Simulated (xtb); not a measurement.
xtb input:

```bash
xtb mol.xyz --gfn 1 --opt tight --chrg 1 --uhf 1
```
mol.xyz:
```
2

B     -0.00000000    -0.00000000    -0.78099334
F      0.00000000     0.00000000     0.43388519
```

Question: What final total energy does it print?

Answer: -5.88729 Eh (GFN1-xTB).
